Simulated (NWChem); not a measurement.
```json
[
 {"": "A", "SMILES": "[CH3][Ga]([AsH2])[AsH2]", "formula": "CH7As2Ga", "geometry optimised at": "PBE0/def2-SVP"},
 {"": "B", "SMILES": "[CH3][W](=[O])([F])=[S]", "formula": "CH3FOSW", "geometry optimised at": "PBE0/def2-SVP"},
 {"": "C", "SMILES": "[Ag][I]", "formula": "AgI", "geometry optimised at": "PBE0-D3(BJ)/def2-TZVP"},
 {"": "D", "SMILES": "O=S(=O)(O)c1cscn1", "formula": "C3H3NO3S2", "geometry optimised at": "PBE-D3(BJ)/def2-SVP"}
]
```

Rank by dipole moment, lowest first, as NWChem gives it at PBE/def2-SVP; def2 core potentials past Kr. Flexible species stand in one conformer each, which need not be the lowest.

A (1.12 D), B (2.62 D), C (4.06 D), D (6.37 D)
